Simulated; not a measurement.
The gradient vanishes at this geometry of NbH4.

```xyz
5

Nb     0.0000     0.0000     0.6975
H      1.4887     0.0000    -0.1744
H      0.0000     1.4887    -0.1744
H     -1.4887     0.0000    -0.1744
H      0.0000    -1.4887    -0.1744
```
Charge 0, spin multiplicity 2.

**Question.** Minimum or saddle, according to MP2/def2-TZVP with def2 ECPs, unrestricted, no frozen orbitals?

**Answer.** Saddle of order 2, 194i, 194i cm⁻¹. Harmonic wavenumbers (cm⁻¹): 194i, 194i, 715, 734, 789, 1892 (the lowest ones). The lowest imaginary mode moves mainly H3, H5, H4, H2. Stepping along it and relaxing lowers the energy by 56.8 kJ/mol: the bonds are kept, in a shape that is tetrahedral (that point against this one: sorted bond angles differing by up to 33°), and the point group is then D2d (first-order saddle, 197i cm⁻¹). Further pushes lead 0.06 kJ/mol lower still, to a minimum (same bonds, tetrahedral; D2d). At the final point <S²> of the reference = 0.77. Spin–orbit coupling is left out, which matters for heavy atoms. The multiplicity was held at 2; other spin states were not compared, and one may lie lower.
